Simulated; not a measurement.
Isoelectronic series with 40 electrons, all held in the configuration [Kr] 4d2 5s2, which need not be the ground one along the series. Calculated with a radial shooting solver on a logarithmic mesh with Libxc functionals: Dirac Kohn-Sham, PBE, spin-unpolarised, spherical densities, point nucleus; open shells are shared between the two j in proportion to 2j + 1. Total energies (hartree) and mean radii <r> (bohr):

[
 {"ion": "Zr", "E (hartree)": "-3598.95598", "4d5/2": "2.310", "4d3/2": "2.281", "5s1/2": "3.728", "4p3/2": "1.379"},
 {"ion": "Rh5+", "E (hartree)": "-4777.29123", "4d5/2": "1.207", "4d3/2": "1.198", "5s1/2": "2.094", "4p3/2": "1.027"},
 {"ion": "Sn10+", "E (hartree)": "-6142.70467", "4d5/2": "0.8939", "4d3/2": "0.8873", "5s1/2": "1.546", "4p3/2": "0.8228"},
 {"ion": "Cs15+", "E (hartree)": "-7699.7514", "4d5/2": "0.7211", "4d3/2": "0.7150", "5s1/2": "1.241", "4p3/2": "0.6892"},
 {"ion": "Nd20+", "E (hartree)": "-9454.4852", "4d5/2": "0.6077", "4d3/2": "0.6017", "5s1/2": "1.041", "4p3/2": "0.5939"},
 {"ion": "Tb25+", "E (hartree)": "-11414.3389", "4d5/2": "0.5265", "4d3/2": "0.5205", "5s1/2": "0.8970", "4p3/2": "0.5221"},
 {"ion": "Yb30+", "E (hartree)": "-13588.3018", "4d5/2": "0.4651", "4d3/2": "0.4590", "5s1/2": "0.7877", "4p3/2": "0.4658"},
 {"ion": "Re35+", "E (hartree)": "-15987.2351", "4d5/2": "0.4167", "4d3/2": "0.4105", "5s1/2": "0.7013", "4p3/2": "0.4204"},
 {"ion": "Hg40+", "E (hartree)": "-18624.3331", "4d5/2": "0.3776", "4d3/2": "0.3712", "5s1/2": "0.6308", "4p3/2": "0.3829"},
 {"ion": "At45+", "E (hartree)": "-21515.7819", "4d5/2": "0.3453", "4d3/2": "0.3386", "5s1/2": "0.5720", "4p3/2": "0.3513"},
 {"ion": "Th50+", "E (hartree)": "-24681.7145", "4d5/2": "0.3181", "4d3/2": "0.3111", "5s1/2": "0.5220", "4p3/2": "0.3244"},
 {"ion": "Am55+", "E (hartree)": "-28147.6355", "4d5/2": "0.2948", "4d3/2": "0.2876", "5s1/2": "0.4788", "4p3/2": "0.3011"},
 {"ion": "Fm60+", "E (hartree)": "-31946.6287", "4d5/2": "0.2747", "4d3/2": "0.2672", "5s1/2": "0.4408", "4p3/2": "0.2808"},
 {"ion": "Db65+", "E (hartree)": "-36122.9492", "4d5/2": "0.2571", "4d3/2": "0.2493", "5s1/2": "0.4069", "4p3/2": "0.2628"},
 {"ion": "Ds70+", "E (hartree)": "-40738.2417", "4d5/2": "0.2416", "4d3/2": "0.2335", "5s1/2": "0.3764", "4p3/2": "0.2469"},
 {"ion": "Mc75+", "E (hartree)": "-45883.2204", "4d5/2": "0.2278", "4d3/2": "0.2194", "5s1/2": "0.3484", "4p3/2": "0.2326"}
]

4d5/2 drops below 5s1/2 between Zr and Rh5+. 4d3/2 drops below 5s1/2 between Zr and Rh5+.

Time and hardware: 16 timed runs behind this needed 0.17 to 0.19 s of wall time each (median 0.18 s), on one thread (processor not recorded).
